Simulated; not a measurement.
Values are calculated unless marked as measured or tabulated.
Species: Pu+. Configuration: [Xe] 4f14 5d10 5f6 6s1 6p6 7s2 (not the ground configuration).

Code: a radial shooting solver on a logarithmic mesh with Libxc functionals. Model: scalar-relativistic Kohn-Sham, PBE, spin-polarised, spherical densities, finite nucleus; open shells are filled with parallel spins first (spin-orbit coupling, left out, can overturn this in heavy ions); Fermi nuclear charge, rms radius 5.8948 fm.

Energy parts (hartree):
| part | energy |
|---|---|
| total | -29547.4315 |
| kinetic | 35015.1011 |
| electron-nucleus | -75008.8704 |
| Hartree | 10936.7964 |
| exchange-correlation | -490.4586 |

Orbitals (lengths in bohr, moments of r in powers of bohr; r(90%) holds 90 % of the orbital's charge):
\begin{tabular}{lrrrrr}
orbital & occ. & eigenvalue (hartree) & r(90%) & <r> & <r^2> \\ \hline
1s up & 1 & -4490.242 & 0.0245 & 0.01323 & 0.0002464 \\
1s down & 1 & -4490.239 & 0.0245 & 0.01323 & 0.0002464 \\
2s up & 1 & -846.8962 & 0.0868 & 0.05549 & 0.003670 \\
2s down & 1 & -846.8941 & 0.0868 & 0.05549 & 0.003670 \\
2p up & 3 & -698.8374 & 0.0851 & 0.05199 & 0.003316 \\
2p down & 3 & -698.8354 & 0.0851 & 0.05199 & 0.003316 \\
3s up & 1 & -215.5896 & 0.210 & 0.1432 & 0.02350 \\
3s down & 1 & -215.5657 & 0.210 & 0.1432 & 0.02350 \\
3p up & 3 & -174.6798 & 0.221 & 0.1479 & 0.02540 \\
3p down & 3 & -174.6549 & 0.221 & 0.1479 & 0.02539 \\
3d up & 5 & -140.2197 & 0.208 & 0.1347 & 0.02119 \\
3d down & 5 & -140.2000 & 0.208 & 0.1347 & 0.02118 \\
4s up & 1 & -55.87630 & 0.442 & 0.3094 & 0.1079 \\
4s down & 1 & -55.85939 & 0.442 & 0.3094 & 0.1080 \\
4p up & 3 & -42.51477 & 0.482 & 0.3340 & 0.1266 \\
4p down & 3 & -42.50010 & 0.482 & 0.3340 & 0.1266 \\
4d up & 5 & -29.42970 & 0.512 & 0.3462 & 0.1378 \\
4d down & 5 & -29.41352 & 0.511 & 0.3461 & 0.1378 \\
4f up & 7 & -15.71151 & 0.526 & 0.3405 & 0.1354 \\
4f down & 7 & -15.68718 & 0.526 & 0.3404 & 0.1353 \\
5s up & 1 & -12.80213 & 0.903 & 0.6404 & 0.4583 \\
5s down & 1 & -12.72460 & 0.900 & 0.6387 & 0.4558 \\
5p up & 3 & -8.63884 & 1.03 & 0.7223 & 0.5853 \\
5p down & 3 & -8.53610 & 1.02 & 0.7195 & 0.5807 \\
5d up & 5 & -4.35148 & 1.23 & 0.8450 & 0.8104 \\
5d down & 5 & -4.21899 & 1.22 & 0.8403 & 0.8019 \\
5f up & 6 & -0.51455 & 2.10 & 1.314 & 2.107 \\
5f down & 0 & -0.36842 & 2.27 & 1.381 & 2.401 \\
6s up & 1 & -2.24566 & 1.98 & 1.400 & 2.187 \\
6s down & 0 & -2.08682 & 2.02 & 1.417 & 2.243 \\
6p up & 3 & -1.23321 & 2.47 & 1.720 & 3.321 \\
6p down & 3 & -1.11237 & 2.56 & 1.767 & 3.518 \\
7s up & 1 & -0.38538 & 5.06 & 3.525 & 13.89 \\
7s down & 1 & -0.36462 & 5.24 & 3.645 & 14.86 \\
\end{tabular}

The highest occupied level is 7s down at -9.922 eV. The configuration is held as typed, so some empty levels lie below it. The electron density at the nucleus is 8.024e+06 e/bohr^3 (large components only).

Cost: the calculation behind this took 0.26 s of wall time on one thread (processor not recorded).
